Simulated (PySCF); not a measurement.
## Bk (berkelium, neutral) across methods

[Rn] 5f9 7s2, one real determinant. Computed with PySCF 2.14 in cc-pwCVTZ-X2C (13s12p10d8f4g1h, 202 functions), with the spin-free X2C one-electron Hamiltonian (Gaussian nucleus).

```tsv
method	E (hartree)	mean ε 7s α (eV)	mean ε 7s β (eV)	mean ε 5f β (eV)	Σ⟨r²⟩ (bohr²)	⟨S²⟩
PBE0	-32078.12	-4.532	-4.289	-3.872	93.33	8.758
LDA	-32060.62	-4.220	-3.959	-2.190	91.96	8.756
PBE	-32079.13	-4.027	-3.758	-2.217	92.96	8.757
r2SCAN	-32077.95	-4.108	-3.827	-2.486	93.65	8.761
UHF	-32069.02535	-5.386	-5.181	-8.078	97.61	8.763
```

⟨L²⟩ = 24.03 against 30 for a pure H term, so this real determinant mixes terms. Spin-orbit coupling, absent here, splits the open shell strongly.

Timing: 5 timed runs behind this took 12 s to 2.7 min of wall time each (median 32 s), on one thread of Arm Neoverse V2. The hosts were shared, so the times are rough. Work shared with other runs, such as the integrals, isn't counted.
